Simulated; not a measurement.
A nudged elastic band was laid between two geometries of CH$_{7}$BFN (11 atoms, charge 0, multiplicity 1).

Computed with RKS LDA/6-31G*.

- movable images: 7
- climbing image: yes
- spring: 5.0 eV/Å²
- optimiser: quadratic models (default)
- start path: through a guess of the saddle point
- force threshold: 0.03 eV/Å
- iteration limit: 60
- end points: relaxed

Image 0:

```xyz
11
Properties=species:S:1:pos:R:3
B 0.089 0.127 0.192
F 0.196 -0.614 1.366
C 1.373 0.070 -0.748
H 1.500 -0.953 -1.150
H 1.312 0.741 -1.628
H 2.313 0.308 -0.206
H -0.998 -0.004 -0.377
N 0.018 1.668 0.769
H 0.908 1.901 1.240
H -0.148 2.351 0.016
H -0.742 1.743 1.463
```

Image 8:

```xyz
11
Properties=species:S:1:pos:R:3
B 0.079 0.714 -0.327
F -0.140 -0.476 1.785
C 1.418 0.060 -0.763
H 1.370 -1.039 -0.653
H 1.590 0.252 -1.841
H 2.305 0.424 -0.210
H -0.998 0.386 -0.765
N 0.080 1.832 0.552
H 0.953 2.291 0.828
H -0.749 2.410 0.704
H -0.085 0.483 1.626
```

Q: Which bonds break or form, and what moves?

A: Bonds broken: B1–F2, N8–H11. Bonds formed: F2–H11. CH7BFN becomes CH6BN + FH.

Q: Give the energies along the band, and the barrier.

A: It converged. The highest image is number 7 of 0 to 8, 1.20 eV above the first end and 0.02 eV above the last; the last end lies 1.18 eV above the first. A vibrational analysis at the climbing image gives one clearly imaginary mode, 175i cm⁻¹: a first-order saddle point. The orbitals stay closed-shell, which can raise the energy where a bond breaks towards radicals; this wasn't checked here.

```json
{"image": "0", "path coordinate (Å)": "0.00", "energy (eV)": "0.00", "B1–F2 (Å)": "1.39", "N8–H11 (Å)": "1.03", "F2–H11 (Å)": "2.54"}
{"image": "1", "path coordinate (Å)": "0.40", "energy (eV)": "0.01", "B1–F2 (Å)": "1.39", "N8–H11 (Å)": "1.03", "F2–H11 (Å)": "2.41"}
{"image": "2", "path coordinate (Å)": "0.79", "energy (eV)": "0.03", "B1–F2 (Å)": "1.40", "N8–H11 (Å)": "1.03", "F2–H11 (Å)": "2.29"}
{"image": "3", "path coordinate (Å)": "1.19", "energy (eV)": "0.06", "B1–F2 (Å)": "1.40", "N8–H11 (Å)": "1.03", "F2–H11 (Å)": "2.21"}
{"image": "4", "path coordinate (Å)": "1.58", "energy (eV)": "0.09", "B1–F2 (Å)": "1.40", "N8–H11 (Å)": "1.03", "F2–H11 (Å)": "2.07"}
{"image": "5", "path coordinate (Å)": "1.98", "energy (eV)": "0.27", "B1–F2 (Å)": "1.46", "N8–H11 (Å)": "1.06", "F2–H11 (Å)": "1.66"}
{"image": "6", "path coordinate (Å)": "2.38", "energy (eV)": "0.94", "B1–F2 (Å)": "1.68", "N8–H11 (Å)": "1.26", "F2–H11 (Å)": "1.23"}
{"image": "7", "path coordinate (Å)": "2.77", "energy (eV)": "1.20", "B1–F2 (Å)": "2.04", "N8–H11 (Å)": "1.59", "F2–H11 (Å)": "1.01"}
{"image": "8", "path coordinate (Å)": "3.24", "energy (eV)": "1.18", "B1–F2 (Å)": "2.43", "N8–H11 (Å)": "1.73", "F2–H11 (Å)": "0.97"}
```

Q: What is the geometry of the highest image?

A: 
```xyz
11
Properties=species:S:1:pos:R:3:forces:R:3
B 0.056 0.590 -0.194 0.00 0.00 0.00
F -0.106 -0.401 1.586 0.00 0.00 -0.01
C 1.408 0.032 -0.729 0.00 0.00 0.00
H 1.402 -1.069 -0.811 0.00 0.00 0.00
H 1.578 0.421 -1.753 0.00 0.00 0.00
H 2.283 0.325 -0.116 0.00 0.00 0.00
H -1.017 0.286 -0.658 0.00 0.00 0.01
N 0.071 1.808 0.610 0.00 -0.01 0.00
H 0.950 2.321 0.726 0.00 0.00 0.00
H -0.747 2.420 0.637 0.00 0.00 0.00
H -0.057 0.607 1.638 0.00 0.01 -0.01
```

Q: What are the harmonic wavenumbers there?

A: 175i, 169, 190, 318, 400, 468, 631, 732, 765, 837, 941, 998, 1008, 1066, 1119, 1251, 1336, 1417, 1437, 1575, 2584, 2739, 2961, 3033, 3072, 3465, 3567 cm⁻¹.

The band took 14 iterations and roughly 2.5 core-minutes.

Time of the run: 2.5 min on 1 thread of Arm Neoverse V1, with other jobs on the host, peak memory 0.1 GiB.
